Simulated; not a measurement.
Results of a calculation; reference values are marked as such.
All-electron atom: Pr in [Xe] 4f3 6s2. Code: a radial shooting solver on a logarithmic mesh with Libxc functionals. Model: scalar-relativistic Kohn-Sham, r2SCAN, spin-polarised, spherical densities, finite nucleus; open shells are filled with parallel spins first (spin-orbit coupling, left out, can overturn this in heavy ions); meta-GGA in the generalised Kohn-Sham scheme; Fermi nuclear charge, rms radius 4.8919 fm.

X-ray form factor f0, the Fourier transform of the density (f0(0) = 59):

sin(theta)/lambda (1/angstrom),f0 (electrons)
0.05,57.487
0.1,54.303
0.15,50.921
0.2,47.566
0.25,44.287
0.3,41.223
0.4,36.012
0.5,31.843
0.6,28.352
0.8,22.869
1,19.169
1.25,16.220
1.5,14.011
2,10.136

The calculation behind this needed 1.5 s (wall time) on one thread (processor not recorded).
